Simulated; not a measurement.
Results of a calculation; reference values are marked as such.
Md21+, configuration [Hg]. Code: a radial shooting solver on a logarithmic mesh with Libxc functionals. Model: non-relativistic Kohn-Sham, TPSS, spin-polarised, spherical densities, point nucleus; meta-GGA in the generalised Kohn-Sham scheme; relativity is left out, which matters for an element this heavy.

Normalised radial functions P(r) = r R(r), r in bohr:

| r | 5s | 5p | 5d |
|---|---|---|---|
| 0.002015 | 0.1552 | 0.0104 | 0.0001 |
| 0.002666 | 0.1913 | 0.0176 | 0.0003 |
| 0.003528 | 0.2299 | 0.0295 | 0.0008 |
| 0.004668 | 0.2664 | 0.0487 | 0.0017 |
| 0.006176 | 0.2927 | 0.0789 | 0.0037 |
| 0.008171 | 0.2960 | 0.1244 | 0.0080 |
| 0.01081 | 0.2591 | 0.1891 | 0.0170 |
| 0.01431 | 0.1637 | 0.2737 | 0.0350 |
| 0.01893 | 0.0005 | 0.3692 | 0.0694 |
| 0.02504 | -0.2132 | 0.4487 | 0.1311 |
| 0.03314 | -0.4118 | 0.4604 | 0.2316 |
| 0.04384 | -0.4756 | 0.3360 | 0.3734 |
| 0.05801 | -0.2809 | 0.0339 | 0.5294 |
| 0.07676 | 0.1703 | -0.3755 | 0.6180 |
| 0.1016 | 0.6084 | -0.6445 | 0.5062 |
| 0.1344 | 0.5715 | -0.4507 | 0.0964 |
| 0.1778 | -0.1194 | 0.2419 | -0.4982 |
| 0.2352 | -0.8690 | 0.8741 | -0.8614 |
| 0.3113 | -0.7052 | 0.6595 | -0.5391 |
| 0.4118 | 0.4573 | -0.4324 | 0.4147 |
| 0.5449 | 1.4703 | -1.4108 | 1.2941 |
| 0.721 | 1.3933 | -1.4040 | 1.3989 |
| 0.954 | 0.6712 | -0.7311 | 0.8444 |
| 1.262 | 0.1636 | -0.1989 | 0.2846 |
| 1.67 | 0.0177 | -0.0249 | 0.0476 |
| 2.21 | 0.0007 | -0.0012 | 0.0033 |
| 2.924 | 0.0000 | 0.0000 | 0.0001 |

5s: eigenvalue -786.12 eV, 4 radial nodes at r = 0.0189, 0.0698, 0.171, 0.374 bohr, <r> = 0.628 bohr, 90 % of the charge inside 0.875 bohr. 5p: eigenvalue -721.07 eV, 3 radial nodes at r = 0.0595, 0.163, 0.373 bohr, <r> = 0.643 bohr, 90 % of the charge inside 0.901 bohr. 5d: eigenvalue -603.55 eV, 2 radial nodes at r = 0.141, 0.369 bohr, <r> = 0.675 bohr, 90 % of the charge inside 0.960 bohr.

The run behind this took 0.24 s of wall time on one thread (processor not recorded).
